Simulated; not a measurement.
Reactions of C3H10AlN (`CC(C)[NH][AlH2]`).

Isolated molecules relaxed with PBE0-D4/def2-TZVP; ΔE leaves out vibrations. CCSD(T)/CBS is the MP2 limit (def2-TZVPP, def2-QZVPP) plus CCSD(T) − MP2 in def2-TZVPP, frozen cores. This one scheme is used for every species. Double bonds are as drawn, so ΔE can hold a change between cis and trans. Elements past krypton have def2 core potentials. For Br, In outer-core shells are correlated without core-valence functions, which leaves a few kJ/mol of doubt a bond. Scalar relativity is left out up to krypton. Each species was taken in one conformer, which may not be the lowest. Close contacts that the SMILES don't draw, and that count in the energies: H···Al 2.01 Å in `[AlH2][S][AlH][SiH3]`.

Problem. Order these by ΔE at CCSD(T)/CBS, lowest first. (Best estimate.)
A. `CC(C)[NH][AlH2]` + `C[O][In]([OH])[OH]` → `C[O][In]([OH])[O]C(C)C` + `[NH2][AlH2]`
B. `CC(C)[NH][AlH2]` + `[SiH3][AlH][SH]` → `[AlH2][S][AlH][SiH3]` + `CC(C)N`
C. `CC(C)[NH][AlH2]` + `O[SiH](O)Br` → `O[SiH](Br)[O][AlH2]` + `CC(C)N`
D. `CC(C)[NH][AlH2]` + `O/C=N/[SiH3]` → `[AlH2][O]/C=N\[SiH3]` + `CC(C)N`
E. `CC(C)[NH][AlH2]` + `[NH2][Al]([OH])[F]` → `C[NH][Al]([OH])[F]` + `CC[NH][AlH2]`
F. `CC(C)[NH][AlH2]` + `CBO` → `CBOC` + `CC[NH][AlH2]`
G. `CC(C)[NH][AlH2]` + `C[SiH2]O[SiH3]` → `C[SiH]([AlH2])O[SiH3]` + `CC(C)N`
H. `CC(C)[NH][AlH2]` + `OC(S)S` → `CSC(O)S` + `CC[NH][AlH2]`

Solution. C (-68.4 kJ/mol), B (-32.0 kJ/mol), D (-20.3 kJ/mol), A (-0.2 kJ/mol), H (+15.9 kJ/mol), E (+53.6 kJ/mol), F (+63.1 kJ/mol), G (+115.9 kJ/mol).

Largest T1 diagnostic: 0.017, for `C[O][In]([OH])[OH]`.

Wall-clock times of runs on species here (6 to 19 atoms): PBE0-D4/def2-TZVPP single point (20 runs), 1.2 to 23 s each on 2 to 4 threads, plus one NVIDIA H100 GPU for one of the runs; PBE0-D4/def2-TZVP vibrational analysis (13 runs), 39 s to 6.1 min each on 2 to 4 threads. They ran on various AMD EPYC, Arm Neoverse and Intel Xeon processors (where recorded). Some hosts and some GPUs were shared with other jobs. The program was a development build.
